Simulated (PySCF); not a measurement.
Pa⁵¹⁺: ionisation energy

Pa⁵¹⁺ [Kr] 4d4 [4d3/2^4, M_J = 0] → Pa⁵²⁺ [Kr] 4d3 [4d3/2^3, M_J = 3/2], as a difference of total energies. All numbers are calculated (PySCF 2.14, the two-component X2C-1e Hamiltonian, in an even-tempered Gaussian basis (16 s from 7.7 bohr⁻², ratio 2.8; 14 p from 10 bohr⁻², ratio 2.8; 9 d from 10 bohr⁻², ratio 2.8; 3 f from 38 bohr⁻², ratio 3)). Correlated levels: [Ar] 3d10 frozen; the 90 highest virtual spinors dropped. "Screened" scales the spin-orbit matrix elements by Boettger's factors to mimic the two-electron term; Breit and QED terms are absent.

| method | ionisation energy (eV) |
| --- | --- |
| GHF (spin-free) | 2941.9 |
| GMP2 (spin-free) | 2941.9 |
| GHF (screened spin-orbit) | 2969.7 |
| GMP2 (screened spin-orbit) | 2970.2 |

Breit and QED terms and the two-electron picture change are absent.

The spin-free rows relax to the high-spin LS determinant and lack the spin-orbit shift.

The labels give the starting determinants; with spin-orbit coupling the two ends relaxed to ⟨J²⟩ = 0.00, ⟨L²⟩ = 2.61, ⟨S²⟩ = 2.61 and ⟨J²⟩ = 3.76, ⟨L²⟩ = 7.65, ⟨S²⟩ = 2.20.

For comparison: 2968 ± 4 eV (theoretical estimate listed by NIST; NIST Atomic Spectra Database, ionization energies).
